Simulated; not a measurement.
```yaml
crystal:
  periodic: [false, false, false]
  atoms:
    - {symbol: C, position_ang: [0.562702, 0.933270, 0.995072]}
    - {symbol: C, position_ang: [-0.102235, 0.010919, 0.289018]}
    - {symbol: Se, position_ang: [-1.514732, -0.993449, 1.073486]}
    - {symbol: B, position_ang: [0.315326, -0.209378, -1.180471]}
    - {symbol: F, position_ang: [-0.296632, -1.104373, -1.940101]}
    - {symbol: H, position_ang: [0.351170, 1.167919, 2.034063]}
    - {symbol: H, position_ang: [1.364005, 1.491497, 0.521874]}
    - {symbol: H, position_ang: [-1.796815, -1.768244, -0.139060]}
    - {symbol: H, position_ang: [1.205512, 0.425538, -1.670880]}
basis:
  gaussian: {orbitals: aug-cc-pVTZ}
hamiltonian: {xc: {name: HF}}
accuracy: high
output: {forces: true}
```

```sh
$ dft run in.yaml --threads 4 --pin off --events-out ev --progress --plain --max-ram 10444MiB
```

Output, abridged:

```
Functional definition: HF
5058 factors; integrals over basis functions are off by at most 4.2e-9 eV
mean field evaluation 1: about -70805.2387 eV, gradient 3.7e1 eV
mean field evaluation 2: about -70805.3952 eV, gradient 3.7e1 eV
mean field evaluation 4: about -70809.0175 eV, gradient 3.8e0 eV
mean field evaluation 8: about -70809.0934 eV, gradient 3.6e-1 eV
mean field evaluation 16: about -70809.0947 eV, gradient 4.4e-7 eV
mean field -70809.09473660 eV, -2602.1862354418 hartree, gradient 1.9e-8 eV, S^2 0.000000; 0 other end points of the search recorded, 0 dependent functions left out
reference -70809.09473660 eV, -2602.1862354418 hartree; 32, 32 occupied and 303, 303 virtual orbitals, 5058 factors
Total energy: -70809.09473660 eV, -2602.1862354418 hartree
Atom 0 at     0.562702     0.933270     0.995072 Å, force    -0.154175    -0.266767    -0.290708 eV/Å
Atom 1 at    -0.102235     0.010919     0.289018 Å, force     0.483967     0.711484     0.609759 eV/Å
Atom 2 at    -1.514732    -0.993449     1.073486 Å, force    -0.236495    -0.326187    -0.245056 eV/Å
Atom 3 at     0.315326    -0.209378    -1.180471 Å, force     0.063458    -0.225803    -0.683459 eV/Å
Atom 4 at    -0.296632    -1.104373    -1.940101 Å, force     0.286884     0.399469     0.308042 eV/Å
Atom 5 at     0.351170     1.167919     2.034063 Å, force     0.070709    -0.093627    -0.383588 eV/Å
Atom 6 at     1.364005     1.491497     0.521874 Å, force    -0.297186    -0.185913     0.226225 eV/Å
Atom 7 at    -1.796815    -1.768244    -0.139060 Å, force    -0.030678     0.133019     0.386248 eV/Å
Atom 8 at     1.205512     0.425538    -1.670880 Å, force    -0.186483    -0.145675     0.072537 eV/Å
Dipole moment:     0.223345     0.251263     0.097393 e Å
```

It took 52 s on 4 threads of an Arm Neoverse V1 on a shared host, with 3.7 GiB of host memory at the peak.
